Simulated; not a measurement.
Results of a calculation; reference values are marked as such.
Mc, 115 electrons, occupied as [Rn] 5f14 6d10 7s2 7p3 (a chosen configuration; the ground configuration is not known). Code: a radial shooting solver on a logarithmic mesh with Libxc functionals. Model: non-relativistic Kohn-Sham, exchange-only B88, spin-polarised, spherical densities, point nucleus; open shells are filled with parallel spins first (spin-orbit coupling, left out, can overturn this in heavy ions); relativity is left out, which matters for an element this heavy.

X-ray form factor f0, the Fourier transform of the density (f0(0) = 115):

| sin(theta)/lambda (1/angstrom) | f0 (electrons) |
|---|---|
| 0.05 | 113.147 |
| 0.1 | 108.631 |
| 0.15 | 103.171 |
| 0.2 | 97.666 |
| 0.25 | 92.334 |
| 0.3 | 87.215 |
| 0.4 | 77.826 |
| 0.5 | 69.847 |
| 0.6 | 63.220 |
| 0.8 | 52.757 |
| 1 | 44.674 |
| 1.25 | 37.240 |
| 1.5 | 32.052 |
| 2 | 24.429 |

Time and hardware: the run behind this took 0.54 s of wall time on one thread (processor not recorded).
